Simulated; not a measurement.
Re61+, 14 electrons, occupied as [Ne] 3s1 3p2 3d1 (not the ground configuration).

All-electron calculation, scalar-relativistic Kohn-Sham, AM05, spin-polarised, spherical densities, finite nucleus; open shells are filled with parallel spins first (spin-orbit coupling, left out, can overturn this in heavy ions); Fermi nuclear charge, rms radius 5.3698 fm. Program: a radial shooting solver on a logarithmic mesh with Libxc functionals.

Energy parts (eV):
total: -336800.01
kinetic: 381437.02
electron-nucleus: -744886.64
Hartree: 30754.67
exchange-correlation: -4105.05

Orbitals (lengths in bohr, moments of r in powers of bohr; <r^-3> diverges for s and p1/2; r(90%) holds 90 % of the orbital's charge):
1s up: occ. 1; eigenvalue (eV) -76587.05; <r^4> 5.452e-07; r(90%) 0.0329
1s down: occ. 1; eigenvalue (eV) -76573.84; <r^4> 5.451e-07; r(90%) 0.0329
2s up: occ. 1; eigenvalue (eV) -17180.20; <r^4> 0.00007707; r(90%) 0.117
2s down: occ. 1; eigenvalue (eV) -17162.31; <r^4> 0.00007664; r(90%) 0.117
2p up: occ. 3; eigenvalue (eV) -15643.28; <r^-3> 21340; <r^4> 0.00005971; r(90%) 0.109
2p down: occ. 3; eigenvalue (eV) -15625.01; <r^-3> 21360; <r^4> 0.00005934; r(90%) 0.109
3s up: occ. 1; eigenvalue (eV) -6953.359; <r^4> 0.002070; r(90%) 0.264
3s down: occ. 0; eigenvalue (eV) -6886.938; <r^4> 0.002089; r(90%) 0.265
3p up: occ. 2; eigenvalue (eV) -6498.706; <r^-3> 5897; <r^4> 0.002049; r(90%) 0.264
3p down: occ. 0; eigenvalue (eV) -6433.315; <r^-3> 5891; <r^4> 0.002069; r(90%) 0.265
3d up: occ. 1; eigenvalue (eV) -6104.032; <r^-3> 781.6; <r^4> 0.001342; r(90%) 0.239
3d down: occ. 0; eigenvalue (eV) -6046.559; <r^-3> 789.5; <r^4> 0.001342; r(90%) 0.239

The highest occupied level is 3d up at -6104.0 eV. The configuration is held as typed, so some empty levels lie below it. The density falls to 0.001 e/bohr^3 at r = 0.54 bohr.

The run behind this took 0.16 s of wall time on one thread (processor not recorded).
